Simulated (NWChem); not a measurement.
Molecule: CH₈BP; SMILES of its parts BC.P

```xyz
11

B      0.7481    -0.6553     0.0000
H      1.4357    -0.5616    -1.0127
H      1.4357    -0.5616     1.0127
C     -0.3679    -1.8199     0.0000
H      0.1518    -2.7929     0.0000
H     -1.0187    -1.8163    -0.8908
H     -1.0187    -1.8163     0.8908
P     -0.0946     1.1060     0.0000
H     -0.9415     1.4688     1.0795
H     -0.9415     1.4688    -1.0795
H      0.7826     2.2173     0.0000
```
Atoms are numbered in this order, from 1.

Results from NWChem. The geometry was optimised at PBE0/def2-SVP. Total energies compare along this basis series because the functional is fixed.

| level | basis functions | energy (Ha) | highest occupied level (eV) | orbital gap (eV) | dipole (D) |
|---|---|---|---|---|---|
| PBE/STO-3G | 27 | -404.1747 | -4.33 | 8.87 | 5.20 |
| PBE/def2-SVP | 86 | -408.6662 | … | … | … |
| PBE/def2-SVPD | 128 | -408.6754 | -6.74 | 6.10 | 3.62 |
| PBE/def2-TZVP | 147 | -408.8614 | -6.77 | 6.12 | 3.55 |
| PBE/def2-TZVPD | 189 | -408.8619 | -6.79 | 5.94 | 3.50 |
| PBE/def2-TZVPP | 216 | -408.8636 | -6.77 | 6.12 | 3.54 |

Task: Some entries are withheld; supply them.

Result: 
- PBE/def2-SVP, highest occupied level (eV): -6.58
- PBE/def2-SVP, orbital gap (eV): 6.30
- PBE/def2-SVP, dipole (D): 3.80
